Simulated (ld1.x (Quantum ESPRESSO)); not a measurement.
potassium: excitation energies, all-electron against PAW

potassium (K), PAW, made with ld1.x (Quantum ESPRESSO) 7.5 (BLYP, fully relativistic). Core [Ne], reference 3s2 3p6 4s1 4p0. Waves: 3s (bound): rcut 1.70, rcutus 2.15 bohr; 4s (bound): rcut 1.70, rcutus 2.15 bohr; 3p (bound): rcut 2.00, rcutus 2.10 bohr; 4p (bound, empty): rcut 2.00, rcutus 2.10 bohr; 3d channel at 0.4 Ry: rcut 1.90, rcutus 2.10 bohr. Local part: all-electron potential smoothed inside 1.70 bohr (lloc = -1). Core correction: Bessel-smoothed model core inside 2.10 bohr. Augmentation charge: BESSEL, radius 1.65 bohr.

Open shells are filled in proportion to 2j + 1 (rel_dist='average').

Energies are relative to the spin-unpolarised reference configuration 3s2 3p6 4s1 4p0; without spin polarisation the order of configurations can differ from experiment. Not all tests gave a result: test run stopped at test 4 of 5 (negative rho).

```json
{"valence configuration": "3s2 3p6 4s0 4p0", "charge": "+1", "ΔE all-electron (eV)": "4.359", "error AE − PS (meV)": "+3.3"}
{"valence configuration": "3s2 3p6 4s0.5 4p0", "charge": "+0.5", "ΔE all-electron (eV)": "1.636", "error AE − PS (meV)": "+0.5"}
{"valence configuration": "3s2 3p6 4s0 4p1", "charge": "0", "ΔE all-electron (eV)": "1.648", "error AE − PS (meV)": "+4.9"}
```

Levels in the configuration 3s2 3p6 4s0.5 4p0:

| level | all-electron (eV) | pseudo (eV) |
| --- | --- | --- |
| 3s j=1/2 | -37.930 | -37.937 |
| 3p j=1/2 | -21.613 | -21.627 |
| 3p j=3/2 | -21.343 | -21.357 |
| 4s j=1/2 | -4.337 | -4.334 |

ld1.x printed “convergence not achieved” for 3 of the counted tests; their residual had stalled under 1e-8, short of the target of 1e-14.

The ghost test of this file was not conclusive.

Timing: the calculation behind this took 4 s (wall time) on one thread (processor not recorded).
